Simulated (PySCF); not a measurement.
Isomers of C3H13FSSi3.

All values: PBE0/pcSseg-1 (PySCF) at GFN2-xTB geometries, gas phase, one conformer each.

Question: Rank by HOMO–LUMO gap, highest first.
A. `[F:1][C@@H:2]([SiH3:3])[CH2:4][CH2:5][SiH2:6][S:7][SiH3:8]` with F1–C2–C4–C5 63°, C2–C4–C5–Si6 180°, C4–C5–Si6–S7 -60°, C5–Si6–S7–Si8 -175°
B. `[F:1][C@H:2]([SiH3:3])[CH2:4][SiH2:5][CH2:6][S:7][SiH3:8]` with F1–C2–C4–Si5 -54°, C2–C4–Si5–C6 -179°, C4–Si5–C6–S7 158°, Si5–C6–S7–Si8 70°
C. `[CH3:1][C@H:2]([F:3])[CH2:4][SiH2:5][SiH2:6][S:7][SiH3:8]` with C1–C2–C4–Si5 177°, C2–C4–Si5–Si6 -60°, C4–Si5–Si6–S7 -162°, Si5–Si6–S7–Si8 -176°
D. `[CH3:1][S:2][SiH2:3][SiH2:4][CH2:5][C@H:6]([F:7])[SiH3:8]` with C1–S2–Si3–Si4 61°, S2–Si3–Si4–C5 151°, Si3–Si4–C5–C6 61°, Si4–C5–C6–F7 -54°
E. `[CH3:1][C@H:2]([SH:3])[CH2:4][SiH2:5][SiH2:6][SiH2:7][F:8]` with C1–C2–S3–H -65°, C1–C2–C4–Si5 175°, C2–C4–Si5–Si6 47°, C4–Si5–Si6–Si7 42°, Si5–Si6–Si7–F8 -32°

Answer: A (7.22 eV), B (6.73 eV), C (6.57 eV), D (6.14 eV), E (5.80 eV).

Question: Rank by LUMO energy, lowest first.
A. `[F:1][C@H:2]([SiH3:3])[CH2:4][SiH2:5][CH2:6][S:7][SiH3:8]` with F1–C2–C4–Si5 -54°, C2–C4–Si5–C6 -179°, C4–Si5–C6–S7 158°, Si5–C6–S7–Si8 70°
B. `[CH3:1][C@H:2]([F:3])[CH2:4][SiH2:5][SiH2:6][S:7][SiH3:8]` with C1–C2–C4–Si5 177°, C2–C4–Si5–Si6 -60°, C4–Si5–Si6–S7 -162°, Si5–Si6–S7–Si8 -176°
C. `[CH3:1][C@H:2]([SH:3])[CH2:4][SiH2:5][SiH2:6][SiH2:7][F:8]` with C1–C2–S3–H -65°, C1–C2–C4–Si5 175°, C2–C4–Si5–Si6 47°, C4–Si5–Si6–Si7 42°, Si5–Si6–Si7–F8 -32°
D. `[CH3:1][S:2][C@@:3]([F:4])([SiH3:5])[CH2:6][SiH2:7][SiH3:8]` with C1–S2–C3–F4 -41°, S2–C3–C6–Si7 171°, C3–C6–Si7–Si8 -56°

Answer: C (-1.10 eV), B (-0.46 eV), D (-0.07 eV), A (0.09 eV).

Question: Rank by the highest IAO charge on any atom, lowest value first.
A. `[F:1][C@H:2]([SiH3:3])[CH2:4][SiH2:5][CH2:6][S:7][SiH3:8]` with F1–C2–C4–Si5 -54°, C2–C4–Si5–C6 -179°, C4–Si5–C6–S7 158°, Si5–C6–S7–Si8 70°
B. `[CH3:1][S:2][SiH2:3][SiH2:4][CH2:5][C@H:6]([F:7])[SiH3:8]` with C1–S2–Si3–Si4 61°, S2–Si3–Si4–C5 151°, Si3–Si4–C5–C6 61°, Si4–C5–C6–F7 -54°
C. `[CH3:1][C@H:2]([F:3])[CH2:4][SiH2:5][SiH2:6][S:7][SiH3:8]` with C1–C2–C4–Si5 177°, C2–C4–Si5–Si6 -60°, C4–Si5–Si6–S7 -162°, Si5–Si6–S7–Si8 -176°
D. `[F:1][C@@H:2]([SiH3:3])[CH2:4][CH2:5][SiH2:6][S:7][SiH3:8]` with F1–C2–C4–C5 63°, C2–C4–C5–Si6 180°, C4–C5–Si6–S7 -60°, C5–Si6–S7–Si8 -175°
E. `[CH3:1][C@H:2]([SH:3])[CH2:4][SiH2:5][SiH2:6][SiH2:7][F:8]` with C1–C2–S3–H -65°, C1–C2–C4–Si5 175°, C2–C4–Si5–Si6 47°, C4–Si5–Si6–Si7 42°, Si5–Si6–Si7–F8 -32°

Answer: C (+0.555 e), B (+0.600 e), D (+0.697 e), A (+0.763 e), E (+0.817 e).

All values together:

| SMILES | μ (D) | HOMO (eV) | LUMO (eV) | lowest IAO charge (e) | highest IAO charge (e) | lowest Hirshfeld charge (e) | highest Hirshfeld charge (e) |
| --- | --- | --- | --- | --- | --- | --- | --- |
| CS[SiH2][SiH2]C[C@H](F)[SiH3] | 3.36 | -6.49 | -0.35 | -0.531 (C) | +0.600 (Si) | -0.167 (C) | +0.316 (Si) |
| C[C@H](F)C[SiH2][SiH2]S[SiH3] | 2.83 | -7.03 | -0.46 | -0.540 (C) | +0.555 (Si) | -0.205 (S) | +0.296 (Si) |
| F[C@H]([SiH3])C[SiH2]CS[SiH3] | 1.62 | -6.64 | 0.09 | -0.622 (C) | +0.763 (Si) | -0.169 (C) | +0.329 (Si) |
| C[C@H](S)C[SiH2][SiH2][SiH2]F | 0.88 | -6.90 | -1.10 | -0.556 (F) | +0.817 (Si) | -0.207 (F) | +0.341 (Si) |
| CS[C@@](F)([SiH3])C[SiH2][SiH3] | 0.88 | -6.67 | -0.07 | -0.534 (C) | +0.587 (Si) | -0.175 (C) | +0.288 (Si) |
| F[C@@H]([SiH3])CC[SiH2]S[SiH3] | 1.07 | -7.28 | -0.06 | -0.533 (C) | +0.697 (Si) | -0.187 (S) | +0.323 (Si) |

Conformers: `[CH3:1][S:2][SiH2:3][SiH2:4][CH2:5][C@H:6]([F:7])[SiH3:8]` with C1–S2–Si3–Si4 61°, S2–Si3–Si4–C5 151°, Si3–Si4–C5–C6 61°, Si4–C5–C6–F7 -54°; `[CH3:1][C@H:2]([F:3])[CH2:4][SiH2:5][SiH2:6][S:7][SiH3:8]` with C1–C2–C4–Si5 177°, C2–C4–Si5–Si6 -60°, C4–Si5–Si6–S7 -162°, Si5–Si6–S7–Si8 -176°; `[F:1][C@H:2]([SiH3:3])[CH2:4][SiH2:5][CH2:6][S:7][SiH3:8]` with F1–C2–C4–Si5 -54°, C2–C4–Si5–C6 -179°, C4–Si5–C6–S7 158°, Si5–C6–S7–Si8 70°; `[CH3:1][C@H:2]([SH:3])[CH2:4][SiH2:5][SiH2:6][SiH2:7][F:8]` with C1–C2–S3–H -65°, C1–C2–C4–Si5 175°, C2–C4–Si5–Si6 47°, C4–Si5–Si6–Si7 42°, Si5–Si6–Si7–F8 -32°; `[CH3:1][S:2][C@@:3]([F:4])([SiH3:5])[CH2:6][SiH2:7][SiH3:8]` with C1–S2–C3–F4 -41°, S2–C3–C6–Si7 171°, C3–C6–Si7–Si8 -56°; `[F:1][C@@H:2]([SiH3:3])[CH2:4][CH2:5][SiH2:6][S:7][SiH3:8]` with F1–C2–C4–C5 63°, C2–C4–C5–Si6 180°, C4–C5–Si6–S7 -60°, C5–Si6–S7–Si8 -175°.

Cost: 6 timed runs behind this (PBE0/pcSseg-1 NMR shielding; inputs of 21 atoms) needed 48 s to 3.6 min of wall time each (median 59 s), on one thread of various Arm Neoverse and Intel Xeon processors. The hosts were shared with other jobs, which can slow a run.
